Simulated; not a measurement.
Input (B2PLYP/def2-TZVPD):

Input:
```yaml
crystal:
  periodic: [false, false, false]
  atoms:
    - {symbol: Si, position_ang: [-0.89084502, -0.01470586, -0.53103017]}
    - {symbol: C, position_ang: [-1.96588386, 1.46305852, -0.80826597]}
    - {symbol: C, position_ang: [-1.38148978, -1.12723034, 0.86194534]}
    - {symbol: N, position_ang: [0.80697438, 0.69225156, -0.03951663]}
    - {symbol: Si, position_ang: [2.11766007, -0.53015496, 0.47879592]}
    - {symbol: H, position_ang: [-0.51519615, -0.72700875, -1.76462988]}
    - {symbol: H, position_ang: [-2.94840737, 1.13134698, -1.15384162]}
    - {symbol: H, position_ang: [-1.56286978, 2.13057062, -1.57219336]}
    - {symbol: H, position_ang: [-2.12059203, 2.03319871, 0.11035020]}
    - {symbol: H, position_ang: [-2.37658013, -1.52888296, 0.65359907]}
    - {symbol: H, position_ang: [-0.71075143, -1.97906679, 0.98216184]}
    - {symbol: H, position_ang: [-1.44156577, -0.59133203, 1.81166557]}
    - {symbol: H, position_ang: [1.15434301, 1.23544182, -0.83326390]}
    - {symbol: H, position_ang: [1.98345679, -1.62576179, -0.48982938]}
    - {symbol: H, position_ang: [3.38576826, 0.20536038, 0.38365240]}
    - {symbol: H, position_ang: [1.73580426, -0.89288058, 1.84892009]}
    - {symbol: H, position_ang: [0.67660094, 1.37633559, 0.70922846]}
basis:
  gaussian:
    orbitals: def2-TZVPD
hamiltonian:
  xc: {name: B2PLYP}
total_charge: 1
magnetization: {spin_polarized: false}
correlation: {electrons: outside_noble_gas}
```

Output:

```
Functional definition: B2PLYP
integrals: 0.97 GiB planned
2132 factors; integrals over basis functions are off by at most 9.3e-4 eV
0.45 GiB of the device are held for the grids
1.81 GiB of device memory are held for the factors and their scratch space
mean field: 2.43 GiB planned
mean field evaluation 1: about -19482.3950 eV, gradient 7.9e1 eV
mean field evaluation 2: about -19482.4150 eV, gradient 7.9e1 eV
mean field evaluation 4: about -19494.9164 eV, gradient 6.6e0 eV
mean field evaluation 8: about -19495.0075 eV, gradient 2.9e-1 eV
mean field evaluation 16: about -19495.0078 eV, gradient 6.9e-5 eV
mean field -19495.00778542 eV, -716.4283219231 hartree, gradient 2.4e-6 eV, S^2 0.000000; 0 other end points of the search recorded, 0 dependent functions left out
13 core orbitals not correlated
reference -19495.00799823 eV, -716.4283297441 hartree; 16, 16 occupied and 276, 276 virtual orbitals, 2132 factors
second order -26.16694127 eV of doubles, -0.00000000 eV of singles
Total energy: -19502.07307238 eV, -716.6879664299 hartree
```

It need not be the lowest isomer of its formula.
